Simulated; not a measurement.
Values are calculated unless marked as measured or tabulated.
Polarisability of the gadolinium ion Gd3+, [Xe] 4f7, at imaginary frequency. Level of theory: scalar-relativistic Kohn-Sham, LDA (Slater exchange, Perdew-Wang correlation), spin-unpolarised, spherical densities, finite nucleus; Fermi nuclear charge, rms radius 5.1569 fm (a radial shooting solver on a logarithmic mesh with Libxc functionals). Response by self-consistent Sternheimer equations with the Hartree and adiabatic LDA kernel, the relativistic mass of each level held fixed and spin-orbit coupling left out.

w (hartree)  alpha1(iw) (bohr^3)
0.00266                    5.907
0.0143                     5.906
0.0360                     5.896
0.0697                     5.867
0.118                      5.796
0.186                      5.653
0.280                      5.407
0.413                      5.028
0.605                      4.478
0.892                      3.708
1.35                       2.733
2.12                       1.720
3.59                      0.8951
6.94                      0.3588
17.5                     0.08526

Static values: alpha1 = 5.907 bohr^3 (0.8754 angstrom^3; uncoupled 11.36). C6 = 32.66, triple-dipole C9 = 133.0 atomic units. One-pole (London) frequency 4 C6 / (3 alpha1^2) = 1.248 hartree, against 1.251 for minus the highest occupied eigenvalue.

Time and hardware: the calculation behind this took 0.65 s on one thread (processor not recorded).
